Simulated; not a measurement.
A set of 12 reactions (ligand exchange), with CCSD(T)/CBS values in kJ/mol:

```json
{"reaction": "`B[SiH2]C(=N)O` + `OBF` → `B[SiH2]OBF` + `N=CO`", "ΔE": "-108.5"}
{"reaction": "`C[SiH2][AlH][O][SiH3]` + `CN[SiH3]` → `C[SiH2]N(C)[SiH3]` + `[AlH2][O][SiH3]`", "ΔE": "-58.9"}
{"reaction": "`P[SiH2][SeH]` + CH₃SH → `CS[SiH2][SeH]` + PH₃", "ΔE": "-40.4"}
{"reaction": "`C[N]([GeH3])[SiH](O)F` + CH₃SH → `CS[SiH](O)F` + `C[NH][GeH3]`", "ΔE": "22.3"}
{"reaction": "`C=N[SiH2]C` + `BN[SiH3]` → `BN([SiH3])[SiH2]C` + `C=N`", "ΔE": "-10.1"}
{"reaction": "`C[SiH2][GaH2]` + `[SH][Ti]([Cl])([Cl])[Cl]` → `C[SiH2][S][Ti]([Cl])([Cl])[Cl]` + `[GaH3]`", "ΔE": "-70.5"}
{"reaction": "`BCCBC` + HBr → `BBr` + `CBCC`", "ΔE": "-91.9"}
{"reaction": "`FC[SiH2][ZnH]` + HBr → `FC[SiH2]Br` + `[ZnH2]`", "ΔE": "-72.3"}
{"reaction": "`O[SiH2][SiH2][SnH3]` + `S[SiH](Cl)Cl` → `O[SiH2]S[SiH](Cl)Cl` + `[SiH3][SnH3]`", "ΔE": "-79.0"}
{"reaction": "`CB(Cl)[SeH]` + HCl → `CB(Cl)Cl` + H₂Se", "ΔE": "-12.6"}
{"reaction": "`C[SiH2]S[SiH2][GaH2]` + `B1CN1` → `[GaH2][N]1BC1` + `C[SiH2]S[SiH3]`", "ΔE": "-49.3"}
{"reaction": "`BC1(F)C=C1` + `CCCO` → `BOCCC` + `FC1C=C1`", "ΔE": "-135.6"}
```

Gas-phase electronic energies from the program, PBE0-D4/def2-TZVP geometries. CCSD(T)/CBS is the MP2 limit (def2-TZVPP, def2-QZVPP) plus CCSD(T) − MP2 in def2-TZVPP, frozen cores. This one scheme is used for every species. Functionals use def2-TZVPP. B3LYP here is the variant with VWN-RPA as its local correlation; programs differ in this. def2 core potentials past Kr. For Br, Ga, Ge, Se, Sn, Ti outer-core shells are correlated without core-valence functions, which leaves a few kJ/mol of doubt a bond. Scalar relativity is left out up to krypton. Each species was taken in one conformer, which may not be the lowest.

(1) Give the mean, mean absolute and largest difference (level minus CCSD(T)/CBS, kJ/mol) for: r2SCAN-D4, B3LYP-D4, ωB97X-V, B2PLYP, PBE, r2SCAN, PBE0, MP2/def2-TZVPP, SCS-MP2/def2-TZVPP, HF/def2-QZVPP, MP2/def2-QZVPP, SCS-MP2/def2-QZVPP, HF/CBS(def2), CCSD/CBS(def2). (Estimate.)

The largest T1 diagnostic in the set is 0.026, for `[SH][Ti]([Cl])([Cl])[Cl]` (customary mark 0.02).

CCSD(T)/CBS is a level of theory with its own doubt, and the functionals carry their triple-zeta basis error, so these figures describe this set and don't rank the functionals.

Results:

(1) The calculation gave: 
```
             level  mean  mean absolute  largest
         r2SCAN-D4   1.1            3.2      7.2
          B3LYP-D4   0.7            2.5     -5.9
           ωB97X-V   0.0            2.3     -7.9
            B2PLYP  -1.1            4.1    -11.5
               PBE   8.2           11.6     27.3
            r2SCAN   1.4            3.7      8.3
              PBE0   5.3            8.0     20.1
    MP2/def2-TZVPP  -4.6            5.3    -12.2
SCS-MP2/def2-TZVPP  -4.6            5.6    -17.8
     HF/def2-QZVPP  -7.7           12.0    -35.3
    MP2/def2-QZVPP  -4.9            5.3    -14.1
SCS-MP2/def2-QZVPP  -4.9            5.6    -15.8
      HF/CBS(def2)  -7.7           12.0    -35.5
    CCSD/CBS(def2)  -0.2            1.7      4.7
```

Wall times of runs on species here (2 to 16 atoms): PBE0-D4/def2-TZVPP single point (46 runs), 0.2 to 12 s each on 2 to 4 threads, plus one NVIDIA H100 GPU for 6 of the runs; r2SCAN-D4/def2-TZVPP single point (46 runs), 0.6 to 10 s each on 2 to 4 threads, plus one NVIDIA H100 GPU for 6 of the runs; wB97X-V/def2-TZVPP single point (46 runs), 0.6 to 17 s each on 2 to 4 threads, plus one NVIDIA H100 GPU for 6 of the runs; PBE0-D4/def2-TZVP relaxation (46 runs), 0.65 s to 2.5 min each on 2 to 4 threads, plus one NVIDIA H100 GPU for 6 of the runs; CCSD(T)/def2-QZVPP single point (11 runs), 0.95 s to 9.2 min each on 2 to 4 threads; PBE0-D4/def2-TZVP vibrational analysis (39 runs), 1.5 s to 3.7 min each on 2 to 4 threads, plus one NVIDIA H100 GPU for 4 of the runs. They ran on various AMD EPYC, Arm Neoverse and Intel Xeon processors (where recorded). Some hosts and some GPUs were shared with other jobs. The program was a development build.
